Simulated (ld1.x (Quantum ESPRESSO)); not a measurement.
# Np (Z = 93): excitation energies, all-electron against TM

neptunium (Np), norm-conserving Troullier–Martins (Kleinman–Bylander form), made with ld1.x (Quantum ESPRESSO) 7.5 (LDA (PZ), scalar-relativistic). Core [Rn], reference 5f4 6d1 7s1.5 7p0 (charge +0.5). Waves: 7s (bound): rc 2.45 bohr; 7p (bound, empty): rc 3.40 bohr; 6d (bound): rc 4.10 bohr; 5f (bound): rc 1.70 bohr. Local part: all-electron potential smoothed inside 3.25 bohr (lloc = -1). Core correction: none.

Energies are relative to the spin-unpolarised reference configuration 5f4 6d1 7s1.5 7p0; without spin polarisation the order of configurations can differ from experiment. Not all tests gave a result: 3 of 9 tests not solved or not reliable. Left out of the table: 5f4 6d1 7s2 7p0 (solver errors, printed error -266 eV); 5f4 6d1 7s1.5 7p0 (spin-polarised) (solver errors, printed error +5.7 eV); 5f4 6d1 7s2 7p0 (spin-polarised) (solver errors, printed error -268 eV). The frozen-core shift is the all-electron ΔE with the core orbitals held at their reference shape minus the fully relaxed ΔE.

| valence configuration | charge | ΔE all-electron (eV) | error AE − PS (meV) | frozen-core shift (meV) |
| --- | --- | --- | --- | --- |
| 5f4 6d1 7s1 7p0 | +1 | 4.181 | -4.4 | +4.1 |
| 5f4 6d0 7s0 7p0 | +3 | 35.313 | +369 | +285 |
| 5f3 6d2 7s1 7p0 | +1 | 7.884 | -565 | +338 |
| 5f4 6d1 7s0 7p2 | 0 | 4.139 | +40 | +9.3 |

**Question.** What are ΔE and the potential's error for 5f4 6d1 7s0 7p0?

**Answer.** ΔE = 16.738 eV all-electron; the error (AE − PS) is +83 meV.

**Question.** What are ΔE and the potential's error for 5f5 6d1 7s0 7p0?

**Answer.** ΔE = 4.750 eV all-electron; the error (AE − PS) is -267 meV.

Levels in the configuration 5f4 6d1 7s0 7p0:

```json
{"level": "5f", "all-electron (eV)": "-17.746", "pseudo (eV)": "-17.922"}
{"level": "6d", "all-electron (eV)": "-14.554", "pseudo (eV)": "-14.436"}
```

These tests converged, but a pseudo level misses the all-electron one widely, so the file describes the atom poorly there or has found another state: 5f4 6d0 7s0 7p0: empty 7p by 3.9 eV.

Note: ghost state, extra bound levels that the all-electron valence spectrum of the same l lacks: s at -9.2 eV. A true bound ghost makes a file unfit for plane-wave use.

Time and hardware: the run behind this needed 5.3 s of wall time on one thread (processor not recorded).
